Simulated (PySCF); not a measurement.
This PySCF input asks for the NMR shieldings of `CC(C)OC[CH2][GeH3]`, C$_{5}$H$_{14}$GeO; the geometry comes from GFN2-xTB.

```python
import basis_set_exchange as bse
import numpy as np
from pyscf import gto, dft
from pyscf.prop import nmr

atoms = """
C    -2.255875    0.523744    0.794651
C    -1.324545   -0.241194   -0.147872
C    -1.627337    0.088761   -1.605202
O     0.034163    0.094631    0.067989
C     0.662028   -0.490084    1.185772
C     2.121889   -0.091229    1.077371
Ge    2.519102    0.094000   -0.852093
H    -2.070857    0.253794    1.831773
H    -2.096930    1.593194    0.678827
H    -3.290650    0.291344    0.558319
H    -1.451719   -1.325081    0.017597
H    -1.503677    1.155493   -1.771269
H    -0.933885   -0.442297   -2.252312
H    -2.644539   -0.198342   -1.855297
H     0.208080   -0.143490    2.124560
H     0.553061   -1.584438    1.139479
H     2.763388   -0.824915    1.562867
H     2.288531    0.866792    1.568529
H     1.948825    1.320128   -1.470614
H     2.078636   -1.106088   -1.625100
H     4.013391    0.182220   -1.028446
"""
names = dict.fromkeys(["C", "O", "Ge", "H"], "pcSseg-1")
basis = {el: gto.basis.parse(bse.get_basis(n, elements=[el], fmt="nwchem")) for el, n in names.items()}
mol = gto.M(atom=atoms, basis=basis, charge=0, verbose=0)
mf = dft.RKS(mol, xc="PBE0")
mf.grids.level = 2
mf.grids.alignment = dft.numint.BLKSIZE   # the property module wants whole blocks of grid points
mf.conv_tol = 1e-9
mf.kernel()

calc = nmr.RKS(mf)   # GIAO
C = mf.mo_coeff
Co = C[:, mf.mo_occ > 0]
resp = mf.gen_response(singlet=True, hermi=2)
def vind(x):   # induced exchange potential for any number of trial vectors
    d = np.einsum("pi,xij,qj->xpq", C, 2 * x.reshape(-1, C.shape[1], Co.shape[1]), Co, optimize=True)
    return np.einsum("xpq,pi,qj->xij", resp(d - d.transpose(0, 2, 1)), C, Co, optimize=True).ravel()
mo1, _ = nmr.rhf.solve_mo1(calc, with_cphf=vind)
sigma = calc.kernel(mo1)
for i, s in enumerate(sigma):   # ppm
    print("%2d %-2s %9.2f" % (i, mol.atom_pure_symbol(i), np.trace(s) / 3))
```

Question: What are the results?

Answer: 
```
 0 C     164.86
 1 C     110.87
 2 C     162.07
 3 O     246.17
 4 C     119.53
 5 C     171.18
 6 Ge   1578.29
 7 H      29.96
 8 H      30.83
 9 H      30.87
10 H      28.24
11 H      30.48
12 H      30.13
13 H      30.80
14 H      27.60
15 H      28.65
16 H      30.46
17 H      30.03
18 H      28.05
19 H      28.26
20 H      28.34
```

These numbers come from an equivalent density-fitted implementation of the same equations, which agrees with the script to about 0.01 ppm for H and up to a few tenths of a ppm for heavy atoms, so last digits may differ.

Relativistic effects, spin–orbit coupling among them, are left out; they matter for Ge and for the light atoms bonded to it.

Size and cost of the density-fitted run: 213 basis functions, 80 s wall time on 1 thread of an Arm Neoverse N1, shared host; peak memory 1 GiB.
